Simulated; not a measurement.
Saddle point of C$_{3}$H$_{11}$Cl$_{3}$OSiSn, closed shell (C₃H₁₀OSn ([CH3][Sn]([CH3])([CH3])[OH]) + SiHCl₃ ([Cl][SiH]([Cl])[Cl]) → SiHCl₃O ([OH][Si]([Cl])([Cl])[Cl]) + C₃H₁₀Sn ([CH3][SnH]([CH3])[CH3]); bonds formed: H2–Sn6; dative contacts that become bonds: Si1–O7; bonds broken: Si1–H2, Sn6–O7), PBE0-D4/def2-TZVP structure:

```xyz
20
angstrom
Si -1.3088 1.2885 -1.6268
H 0.1056 0.5497 -1.3622
Cl -0.2289 3.0255 -1.9433
Cl -3.2456 2.1719 -1.6919
Cl -1.5573 0.0158 -3.2403
Sn 0.4448 -0.3627 0.3796
O -1.5666 0.7134 -0.0398
C 1.9556 1.0904 0.7607
C -0.5136 -0.9689 2.1963
C 0.8845 -2.0869 -0.7997
H -2.4218 0.9027 0.3651
H 2.6162 1.1739 -0.1011
H 1.4761 2.0548 0.9308
H 2.5294 0.8129 1.6462
H -0.8121 -0.0978 2.7798
H -1.3926 -1.5756 1.9763
H 0.1844 -1.5658 2.7868
H 1.2714 -2.8862 -0.1659
H -0.0336 -2.4229 -1.2824
H 1.6127 -1.8328 -1.5686
```

Energies are electronic, without zero-point energy. Barriers and step energies count from the start structure reached by relaxing down the imaginary mode; all methods use the PBE0-D4 structures, on which another method's saddle can fall below an end. Program: an electronic-structure code. Basis: def2-TZVPP, with def2-QZVPP for the basis limit. Cores are frozen in the correlated methods. Filled d shells of the heavier atoms are correlated. Core potentials replace the inner electrons of the atoms past krypton. The def2 sets are not built for correlating such inner shells, so the correlated values are less sure here. B3LYP uses VWN-RPA correlation. Extrapolation: Hartree–Fock as exp(−7.88 √X), correlation as X^−2.97.

| method | barrier (kJ/mol) | step energy (kJ/mol) |
| --- | --- | --- |
| SPW92 | 4.3 | -52.5 |
| PBE-D4 | 3.7 | -67.9 |
| BLYP-D4 | 6.9 | -76.6 |
| r2SCAN-D4 | 5.2 | -72.3 |
| B97M-V | 1.3 | -81.2 |
| PBE0-D4 | ? | -72.9 |
| B3LYP-D4 | 9.4 | -80.3 |
| r2SCAN0-D4 | 8.4 | -75.7 |
| BHLYP-D4 | ? | -83.9 |
| CAM-B3LYP-D4 | 13.3 | -82.4 |
| wB97X-V | 12.9 | -77.3 |
| wB97M-V | 12.3 | -75.6 |
| B2PLYP | ? | -82.8 |
| PBE-QIDH | 10.0 | -75.3 |
| RPA on PBE | 10.7 | -82.2 |
| HF | 20.7 | -112.0 |
| MP2 | 11.1 | -76.3 |
| CCSD | 13.2 | -85.7 |
| CCSD(T) | 11.1 | -80.4 |

Question: Fill in the withheld barriers. (To be estimated.)

Answer: The calculation gives: BHLYP-D4 13.0; B2PLYP 11.1; PBE0-D4 7.1 kJ/mol. Each is the energy of the saddle less that of the start structure, by the same method.

For comparison, the barrier by CCSD(T) at an estimated basis limit (MP2 extrapolated from triple and quadruple zeta, plus CCSD(T) − MP2 in triple zeta) is 11.5 kJ/mol.

The T1 diagnostic stays at or below 0.011.

Ligand swaps between two centres remove the fluorinated layer in thermal atomic layer etching, and scramble precursors in the gas phase.

Labels in which every atom is bracketed show which atoms are joined, not bond orders.

For scale, one of the runs: CCSD(T)/def2-TZVPP, 496 basis functions, launched by `dft run in.yaml --threads 11 --pin off --events-out ev --progress --plain --max-ram 174080MiB --backend cuda --devices 0, --max-vram 75GiB`. Time: 42 s of wall clock on 11 CPU threads of an AMD EPYC 7R13 and one NVIDIA H100; the host was shared. Peak host memory: 1.4 GiB.
